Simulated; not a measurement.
A set of 12 reactions (group exchange), with CCSD(T)/CBS values in kJ/mol:

```
                                                                     reaction      ΔE
`N=[CH][AlH][F]` + `CC(C)(C)C[SiH3]` → `N=[CH][AlH][CH2][SiH3]` + `CC(C)(C)F`   181.9
                                `B[NH][GaH2]` + CH₃OH → `O[CH2][GaH2]` + `BN`    75.9
                 `BC(Cl)CC` + `[OH][GeH2][F]` → `[BH2][GeH2][F]` + `CCC(O)Cl`   127.1
                        `NC(=O)N[SiH3]` + `CC#CC` → `CC#CC[SiH3]` + `NC(N)=O`    58.3
                                            `CCBS` + `C#CC` → `C#CCBCC` + H₂S    90.7
     `N[SiH2][S][AlH2]` + `[CH3][GeH3]` → `N[SiH2][CH2][GeH3]` + `[AlH2][SH]`    68.1
              `C[CH2][SbH2]` + `N[Si](O)(F)Cl` → `N[Si](O)(Cl)[SbH2]` + `CCF`   177.7
           `[SiH3][SiH2]I` + `[AlH2][SiH3]` → `[AlH2][SiH2][SiH2][SiH3]` + HI    61.1
                        `[SiH3][SiH]1BN1` + `CON` → `CO[SiH3]` + `N[SiH]1BN1`  -364.1
             `[CH3][Sb]([CH3])[OH]` + `C=C=CC` → `CC=C=CC` + `[CH3][SbH][OH]`    31.5
                  `C=CB(C)BCl` + `CC(O)(F)C=N` → `CC(O)(F)BCl` + `C=CB(C)C=N`   -16.0
                              `C[Se][InH2]` + `CC=S` → `C[Se]CC=S` + `[InH3]`   150.6
```

Program: an electronic-structure code. Geometries: PBE0-D4/def2-TZVP. ΔE: electronic, gas phase. CCSD(T)/CBS adds triple-zeta CCSD(T) − MP2 to the extrapolated MP2 energy (def2 sets, frozen cores). This one scheme is used for every species. DFT in def2-TZVPP. B3LYP here is the variant with VWN-RPA as its local correlation; programs differ in this. def2 core potentials past Kr. For Ga, Ge, I, In, Sb, Se outer-core shells are correlated without core-valence functions, which leaves a few kJ/mol of doubt a bond. Scalar relativity is left out up to krypton. Each species was taken in one conformer, which may not be the lowest. Close contacts that the SMILES don't draw, and that count in the energies: Cl···B 2.13 Å in `BC(Cl)CC`; H···Al 2.01 Å in `[AlH2][SiH2][SiH2][SiH3]`.

Task: Give the mean, mean absolute and largest difference (level minus CCSD(T)/CBS, kJ/mol) for: PBE-D4, PBE0-D4, B3LYP-D4, ωB97M-V, PBE, PBE0, B3LYP, HF/def2-TZVPP, MP2/def2-TZVPP, CCSD/def2-TZVPP, HF/def2-QZVPP, MP2/def2-QZVPP, SCS-MP2/def2-QZVPP, MP2/CBS(def2). (An estimate is asked.)

Result: Computed: 
| level | mean | mean absolute | largest |
| --- | --- | --- | --- |
| PBE-D4 | -4.6 | 14.1 | 46.9 |
| PBE0-D4 | -3.8 | 10.3 | 28.5 |
| B3LYP-D4 | -3.1 | 5.9 | -15.2 |
| ωB97M-V | -3.4 | 4.1 | -10.8 |
| PBE | -3.9 | 14.4 | 47.2 |
| PBE0 | -3.2 | 10.5 | 28.6 |
| B3LYP | -2.2 | 7.9 | -22.1 |
| HF/def2-TZVPP | 0.0 | 13.1 | 39.7 |
| MP2/def2-TZVPP | 1.6 | 6.4 | -16.8 |
| CCSD/def2-TZVPP | -1.0 | 2.2 | -6.0 |
| HF/def2-QZVPP | 0.3 | 13.4 | 40.5 |
| MP2/def2-QZVPP | 2.2 | 7.0 | -22.1 |
| SCS-MP2/def2-QZVPP | 1.6 | 5.6 | -17.0 |
| MP2/CBS(def2) | 2.4 | 6.9 | -23.9 |

The largest T1 diagnostic in the set is 0.016, for `CC=S` (customary mark 0.02).

CCSD(T)/CBS is a level of theory with its own doubt, and the functionals carry their triple-zeta basis error, so these figures describe this set and don't rank the functionals.

Wall times of runs on species here (2 to 20 atoms): PBE-D4/def2-TZVPP single point (48 runs), 0.2 to 16 s each on 2 to 4 threads, plus one NVIDIA H100 GPU for one of the runs; B3LYP-D4/def2-TZVPP single point (48 runs), 0.25 to 26 s each on 2 to 4 threads, plus one NVIDIA H100 GPU for one of the runs; wB97M-V/def2-TZVPP single point (48 runs), 0.7 to 45 s each on 2 to 4 threads, plus one NVIDIA H100 GPU for one of the runs; CCSD(T)/def2-QZVPP single point (10 runs), 2.6 to 87 s each on 2 threads, plus one NVIDIA H100 GPU for 4 of the runs; PBE0-D4/def2-TZVP relaxation (48 runs), 0.6 s to 6.5 min each on 2 to 4 threads, plus one NVIDIA H100 GPU for one of the runs; PBE0-D4/def2-TZVP vibrational analysis (37 runs), 2.9 s to 7.5 min each on 2 to 4 threads. They ran on various AMD EPYC, Arm Neoverse and Intel Xeon processors (where recorded). Some hosts and some GPUs were shared with other jobs. The program was a development build.
